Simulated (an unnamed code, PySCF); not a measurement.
Gas-phase reaction R1 + R2 → P1 + P2, each structure at its B3LYP-D3(BJ)/def2-TZVP stationary point, reached from a drawn start (curvature not checked).
P1: H2O (SMILES O), charge 0, multiplicity 1.
R1: OH (SMILES [OH]), charge 0, multiplicity 2.
R2: C2H6O (SMILES COC), charge 0, multiplicity 1.
P2: C2H5O (SMILES [CH2]OC), charge 0, multiplicity 2.

P less R. No zero-point or thermal terms; singlets are restricted closed shells; open shells are unrestricted; no spin–orbit coupling.

Correlated levels freeze the cores.

Run with the unnamed code with Gaussian orbitals; PySCF for the D3/D4 terms. All values are computed, each at the level named.

PBE/def2-TZVPP gives -25.38 kcal/mol for the reaction energy.

### Question
Predict the shift from PBE, with its sign, for: PBE-D3(BJ)/def2-TZVPP, r2SCAN/def2-TZVPP, PBE0/def2-TZVPP, wB97M-V/def2-TZVPP, B2PLYP/def2-TZVPP, MP2/cc-pVQZ, CCSD(T)/cc-pVTZ.

### Answer
PBE-D3(BJ)/def2-TZVPP 0.20; r2SCAN/def2-TZVPP 2.66; PBE0/def2-TZVPP 3.65; wB97M-V/def2-TZVPP 4.10; B2PLYP/def2-TZVPP 3.68; MP2/cc-pVQZ 0.44; CCSD(T)/cc-pVTZ 5.78 kcal/mol. 7 of 7 lie above PBE; the widest gap is to CCSD(T)/cc-pVTZ.
